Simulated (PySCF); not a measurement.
**Question.** Write a Z-matrix for InChI=1S/CH7FSSi2/c2-5-3-1-4/h1,5H2,4H3 as optimised with PBE0-D3(BJ)/def2-SVP.

**Answer.** 
Z-matrix in Å and degrees, rows numbered from 1:
```
F 
Si  1  1.6269
S   2  2.1186  1  110.40
C   3  1.8396  2  100.28  1   -63.72
Si  4  1.8924  3  111.67  2   -89.09
H   2  1.4850  1  109.62  3   116.11
H   2  1.4865  1  105.40  3  -121.71
H   4  1.1010  3  105.62  2   151.35
H   4  1.1010  3  110.21  2    36.99
H   5  1.4917  4  109.05  3   -58.25
H   5  1.4924  4  109.86  3    61.68
H   5  1.4963  4  109.90  3  -178.24
```

Si2 (fluorine-bound silicon) is distorted tetrahedral (angles from 105.4° to 113.2°). S3 (sulfur bonded to C and Si) is bent (angle 100.3°). Si5 (SiH3 silicon) is tetrahedral (angles from 109.1° to 109.9°).

The calculation used PySCF 2.14.0, PBE0-D3(BJ)/def2-SVP geometry optimisation, gas phase.

Point group: C1 (no symmetry element, even within 0.4 Å). No frequency check. One conformer, not necessarily the lowest (F1–Si2–S3–C4 -64°, Si2–S3–C4–Si5 -89°).

The PBE0-D3(BJ)/def2-SVP geometry optimisation behind this (12 atoms in its input) took 41 s on one thread of Arm Neoverse V1, with a peak memory of 0.48 GiB. The host was shared with other jobs.
